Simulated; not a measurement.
Gas-phase electronic energies from the program, PBE0-D4/def2-TZVP geometries. CBS: MP2 limit from def2 TZ/QZ plus the TZ coupled-cluster correction, frozen cores. DFT in def2-TZVPP. For Br outer-core shells are correlated without core-valence functions, which leaves a few kJ/mol of doubt a bond. Scalar relativity is left out up to krypton. One conformer a species, not always the lowest.

Consider the formal exchange of groups at a B–Si bond: `B[SiH](O)[SiH3]` + `FCC(F)Br` → `BCC(F)Br` + `O[SiH](F)[SiH3]`.

CCSD(T)/CBS gives -2.83 eV.

Question: Another level gave -2.55 eV. Which?
A. CCSD/def2-TZVPP
B. PBE-D4/def2-TZVPP
C. r2SCAN-D4/def2-TZVPP
D. HF/def2-TZVPP

Answer: B. PBE-D4 -2.55, CCSD/def2-TZVPP -2.79, r2SCAN-D4 -2.73, HF/def2-TZVPP -2.86 eV.

Largest T1 diagnostic among the species: 0.014.

From PBE to PBE0 (25 % exact exchange), in def2-TZVPP and without D4, ΔE moves by −0.10 eV.

CCSD(T)/CBS has its own doubt, a few kJ/mol and more with outer-core shells, so smaller differences from it don't rank the levels.

Wall-clock times of runs on species here (8 to 11 atoms): PBE-D4/def2-TZVPP single point (4 runs), 1.6 to 3.7 s each on 2 to 4 threads; PBE0-D4/def2-TZVP vibrational analysis (2 runs), 2.7 to 5 min each on 2 threads. They ran on AMD EPYC 7B13 or Arm Neoverse V2 (where recorded). Some hosts were shared, and the program was a development build.
